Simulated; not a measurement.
Db+, configuration [Rn] 5f14 6d2 7s2 (the NIST ground configuration).

Calculated with a radial shooting solver on a logarithmic mesh with Libxc functionals: scalar-relativistic Kohn-Sham, PBE, spin-unpolarised, spherical densities, point nucleus.

Energy parts (hartree):
part                        energy
total                  -39519.3796
kinetic                 50229.0025
electron-nucleus      -103466.0013
Hartree                 14321.6295
exchange-correlation     -604.0103

Orbitals (lengths in bohr, moments of r in powers of bohr; <r^-3> diverges for s and p1/2):
orbital  occ.  eigenvalue (hartree)       <r^4>  <r^-3>
1s          2             -5967.566   9.180e-08       -
2s          2             -1178.031  0.00001169       -
2p          6             -919.0129  0.00001276   85550
3s          2             -309.7663   0.0004134       -
3p          6             -240.0313   0.0005657   21900
3d         10             -192.6114   0.0004479    2102
4s          2             -85.18212    0.007868       -
4p          6             -62.59524     0.01204    6164
4d         10             -44.52096     0.01469   552.5
4f         14             -26.84697     0.01414   128.8
5s          2             -20.66849      0.1216       -
5p          6             -13.32884      0.2153    1660
5d         10              -6.98062      0.3972   127.2
5f         14              -1.18466       1.780   18.02
6s          2              -3.42477       2.668       -
6p          6              -1.67365       7.446   267.9
6d          2              -0.39003       68.08   8.722
7s          2              -0.49326       132.1       -
7p          0              -0.24323       560.5   24.01

The highest occupied level is 6d at -10.613 eV. Summed over all electrons, <r^2> = 72.05 bohr^2, which gives a Langevin (diamagnetic) susceptibility term of -57.1 x 10^-6 cm^3/mol.

Timing: the calculation behind this took 0.22 s on one thread of Arm Neoverse V2. The host was shared with other jobs.
